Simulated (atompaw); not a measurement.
# What one change does to a pseudopotential (U (Z = 92), PAW (atompaw))

- Element: U
- Generator: atompaw 4.2.0.5
- Type: PAW
- Functional: LDA (PW92)
- Relativity: scalar-relativistic
- Frozen core: [Xe] 4f14 5d10
- Valence charge: 14
- Reference configuration: 5f3 6s2 6p6 6d1 7s2 7p0
- Partial waves: 6s (bound): rc 2.35 bohr; 7s (bound): rc 2.15 bohr; 6p (bound): rc 2.30 bohr; 7p (bound, empty): rc 3.00 bohr; 6d (bound): rc 3.00 bohr; 6d channel at 0.2 Ry: rc 3.00 bohr; 5f (bound): rc 2.00 bohr; 5f channel at 0.25 Ry: rc 3.00 bohr
- Local potential: vpsmatchnc scheme with l = 4 at 0 Ry, radius 2.50 bohr
- Core correction: smooth core density matched at 1.65 bohr
- Augmentation charge: sinc compensation charge, radius 2.95 bohr; PAW radius 3.00 bohr; waves and projectors: custom polynom2 7 10 vanderbiltortho

Change: all radii scaled by about 1.28 (s 3.02, p 2.96, d 3.86, f 2.56 bohr); local potential vpsmatchnc scheme with l = 4 at 0 Ry, radius 3.22 bohr; augmentation sinc compensation charge, radius 3.78 bohr; PAW radius 3.86 bohr; waves and projectors: custom polynom2 7 10 vanderbiltortho; core correction smooth core density matched at 2.12 bohr.

Cutoffs: the cutoffs (Ry, on a coarse ladder) from which the occupation-weighted sum of valence levels, in a spherical-Bessel basis at the reference potential, stays within 10 and 1 mRy of its value at 400 Ry; they do not see the model core or the augmentation charge, which bear on the density cutoff.

Task: What does the change do?

Result: The potential gets neither clearly harder nor softer (25 Ry and 100 Ry → 35 Ry and 70 Ry); the bound ghost in s disappears.

```csv
quantity,base,changed
"cutoff, loose",25 Ry,35 Ry
"cutoff, tight",100 Ry,70 Ry
loose cutoff by channel (10 mRy a level),"s 12 Ry, p 8 Ry, d 10 Ry, f 21 Ry","s 6 Ry, p 10 Ry, d 6 Ry, f 21 Ry"
bound ghosts,s,none
lowest overlap eigenvalue by channel,"s 0.32, p 0.39, d 0.90, f 0.34","s 0.80, p 0.58, d 0.90, f 0.75"
```

 A true bound ghost makes a file unfit for plane-wave use even where its test errors are small: the radial tests pick states by their node count and pass the ghost by. The cutoffs see the waves, projectors and local potential, not the compensation charge or the core.

Cost: of two timed runs behind this, the shorter took 14 s of wall time and the longer 15 s, on one thread (processor not recorded).
